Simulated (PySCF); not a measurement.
NMR data simulated for an unnamed compound:

¹H NMR (600 MHz, computed): δ 7.72 (m, 2H), 7.60 (m, 2H), 7.54 (m, 1H), 3.68 (s, 2H), 2.76 (s, 3H), -0.06 (br s, 1H).

¹³C{¹H} NMR (computed): δ 147.0 (C), 135.4 (CH), 133.6 (CH), 132.7 (CH), 63.1 (CH2), 40.7 (CH3).

- GIAO PBE0/pcSseg-1 shieldings
- geometry: GFN2-xTB
- code: PySCF 2.14.0 with density-fitted response routines
- single conformer, rapidly exchanging positions averaged, non-relativistic Hamiltonian, in vacuum

Chemical shifts δ = σref − σ; TMS for ¹H (31.72 ppm) and ¹³C (186.93 ppm), all at this level.

Problem. Which of these does the molecule contain: an N-methyl group, a Si–H bond, an NH or NH2 group, an amide, a benzene ring, a tert-butyl group?

Solution. 
- An N-methyl group: yes (δC 40.7; δH 2.76 (s)).
- A Si–H bond: no.
- An NH or NH2 group: yes (δH -0.06 (br s)).
- An amide: no.
- A benzene ring: yes.
- A tert-butyl group: no.

The data belong to SMILES c1cccc(CNC)c1, C8H11N; they needn't prove each group on their own.

Carbon signals by region: 4 in the sp2 and nitrile region (100–160 ppm), 1 at 50–100 ppm, 1 below 50 ppm.

The OH or NH signal is concentration- and solvent-dependent in practice; the value given is the gas-phase one. Shifts are as computed. Against solution values, carbons near 30 ppm lie about +3 ppm off and those near 130 ppm about +5 ppm. Of 1211 compounds with measured shifts, 218 miss one by over three times the rms of a fit or turn the order of signals round; such compounds aren't used in these exercises. No couplings were computed; multiplicities are counted from neighbouring protons, with m where these are inequivalent, close in shift, in a saturated or five-membered ring or joined by F or P, and br s for small geminal =CH2 splittings.

Cost: the PBE0/pcSseg-1 NMR shielding run behind this (20 atoms in its input) took 40 s on one thread (processor not recorded).
